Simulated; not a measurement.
Results at the PBE0-D4/def2-TZVP geometry: size of the dipole moment (PBE/def2-TZVPP) 1.43 D; HOMO energy (PBE0/def2-TZVPP) -6.77 eV; LUMO energy (ωB97M-V/def2-TZVPP) 1.78 eV.

Each molecule was computed in one conformer, which needn't be the lowest.

(1) Which molecule gave them?
A. `NC[SiH](O)Br`
B. `N[C@H]1O[Si@@H]1[SiH3]`
C. `N[SiH2]I`
D. `C=C1C=C1Cl`

## Answers

(1) A. The others give `C=C1C=C1Cl`: 1.57, -6.19, 1.50; `N[SiH2]I`: 2.15, -7.43, 1.68; `N[C@H]1O[Si@@H]1[SiH3]`: 0.73, -6.90, 0.84.

Wall times of runs on species here: PBE0-D4/def2-TZVP vibrational analysis (3 runs), 89 s to 3.1 min each. They ran on 2 to 4 threads of Arm Neoverse V1. Shared hosts; development build.
